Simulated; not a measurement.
Consider the cleavage of the Si–Si bond: `CO[SiH]([SiH3])Cl` + `[OH][GaH][F]` → `[F][GaH][O][SiH3]` + `CO[SiH2]Cl`.

Isolated molecules relaxed with PBE0-D4/def2-TZVP; ΔE leaves out vibrations. CCSD(T)/CBS adds triple-zeta CCSD(T) − MP2 to the extrapolated MP2 energy (def2 sets, frozen cores). DFT in def2-TZVPP. B3LYP here is the variant with VWN-RPA as its local correlation; programs differ in this. HSE06 is defined as in plane-wave codes. For Ga outer-core shells are correlated without core-valence functions, which leaves a few kJ/mol of doubt a bond. Scalar relativity is left out up to krypton. One conformer a species, not always the lowest.

| level | ΔE (kJ/mol) | difference from CCSD(T)/CBS |
| --- | --- | --- |
| LDA (SPW92) | -80.9 | 26.1 |
| PBE-D4 | -78.5 | 28.5 |
| revPBE-D4 | -78.3 | 28.7 |
| B3LYP-D4 | -105.1 | 1.9 |
| HSE06-D4 | -89.0 | 18.0 |
| ωB97X-V | -104.8 | 2.2 |
| B3LYP | -108.1 | -1.1 |
| r2SCANh | -102.9 | 4.1 |
| CAM-B3LYP | -114.7 | -7.7 |
| LC-ωPBE | -99.9 | 7.1 |
| CCSD(T)/CBS | -107.0 | 0 |

Largest T1 diagnostic among the species: 0.015.

Leaving LDA and LC-ωPBE aside and taking each functional with its dispersion term where it has one, the values, not all of them listed here, spread over 40.6 kJ/mol, from BHLYP-D4 to revPBE-D4. In def2-TZVPP, CCSD(T) changes the Hartree–Fock value by +30.4 kJ/mol (the triples alone add +4.3 kJ/mol) and MP2 changes it by +23.6 kJ/mol. From r2SCAN to r2SCAN0 (25 % exact exchange), in def2-TZVPP and without D4, ΔE moves by −5.0 kJ/mol.

CCSD(T)/CBS has its own doubt, a few kJ/mol and more with outer-core shells, so smaller differences from it don't rank the levels.

Wall-clock times of runs on species here (5 to 12 atoms): revPBE-D4/def2-TZVPP single point (4 runs), 1.5 to 2.8 s each on 2 to 4 threads; PBE0-D4/def2-TZVP vibrational analysis (4 runs), 32 s to 3.2 min each on 2 to 4 threads, plus one NVIDIA H100 GPU for one of the runs. They ran on AMD EPYC 7R13 or Arm Neoverse V2 (where recorded). Some hosts and some GPUs were shared, so the times are rough. The program was a development build.
